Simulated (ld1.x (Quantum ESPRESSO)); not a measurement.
## Po (Z = 84): one change to a PAW potential, before and after

```
Element                 : Po
Generator               : ld1.x (Quantum ESPRESSO) 7.5
Type                    : PAW
Functional              : PBE
Relativity              : scalar-relativistic
Frozen core             : [Xe] 4f14
Valence charge          : 16
Reference configuration : 5d10 6s2 6p4
Partial waves           : 6s (bound): rcut 2.00, rcutus 2.15 bohr; 6s channel at 2.05 Ry: rcut 2.00, rcutus 2.15 bohr; 6p (bound): rcut 1.85, rcutus 2.20 bohr; 6p channel at 4.05 Ry: rcut 1.85, rcutus 2.20 bohr; 5d (bound): rcut 1.35, rcutus 1.85 bohr; 5d channel at -1.3 Ry: rcut 1.35, rcutus 1.85 bohr
Local potential         : all-electron potential smoothed inside 1.95 bohr (lloc = -1)
Core correction         : a·sin(br)/r model core, default radius (ld1.x builds one for every PAW set, though the input has nlcc=.false.)
Augmentation charge     : BESSEL, radius 1.40 bohr
```

Change: core correction a·sin(br)/r model core inside 0.86 bohr.

Cutoffs: the cutoffs (Ry, on a coarse ladder) from which the occupation-weighted sum of valence levels, in a spherical-Bessel basis at the reference potential, stays within 10 and 1 mRy of its value at 400 Ry; they do not see the model core or the augmentation charge, which bear on the density cutoff. Errors are all-electron minus pseudo energies relative to the spin-unpolarised reference configuration.

**Question.** How do hardness, ghosts and transferability respond?

**Answer.** The potential gets harder (35 Ry and 60 Ry → 35 Ry and 70 Ry); of the 7 tests that both files solve, the error grows in 2 and shrinks in 1 by more than 15 % and 0.3 meV (median size 4.2 → 4.1 meV); neither file shows a bound ghost. The default core radius of the base comes out at 0.81 bohr. A wider model core is smoother and lowers the density cutoff, which this test does not measure.

```csv
quantity,base,changed
"cutoff, loose",35 Ry,35 Ry
"cutoff, tight",60 Ry,70 Ry
bound ghosts,none,none
"error for 5d10 6s2 6p3, meV [ΔE 9.21 eV]",-3.7,-4.1
"error for 5d10 6s2 6p2, meV [ΔE 26.20 eV]",-10,-12
"error for 5d10 6s2 6p1, meV [ΔE 51.71 eV]",-21,-24
"error for 5d10 6s2 6p3.5, meV [ΔE 3.69 eV]",-1.5,-1.7
"error for 5d9 6s2 6p4, meV [ΔE 39.72 eV]",+47,+100
"error for 5d10 6s0 6p6, meV [ΔE 23.23 eV]",-4.2,-3.0
"error for 5d10 6s2 6p4.3, meV [ΔE -1.38 eV]",+0.6,+0.7
s: phases at 2.40 bohr within 0.05 rad from the reference energy up to (Ry; the scan ends near 5),to the end of the scan,to the end of the scan
p: phases at 2.40 bohr within 0.05 rad from the reference energy up to (Ry; the scan ends near 5),to the end of the scan,to the end of the scan
d: phases at 2.40 bohr within 0.05 rad from the reference energy up to (Ry; the scan ends near 5),to the end of the scan,to the end of the scan
lowest overlap eigenvalue by channel,"s 0.40, p 0.57, d 0.30","s 0.40, p 0.57, d 0.30"
```

Of two timed runs behind this, the shorter needed 2.4 s of wall time and the longer 3.6 s, on one thread (processor not recorded).
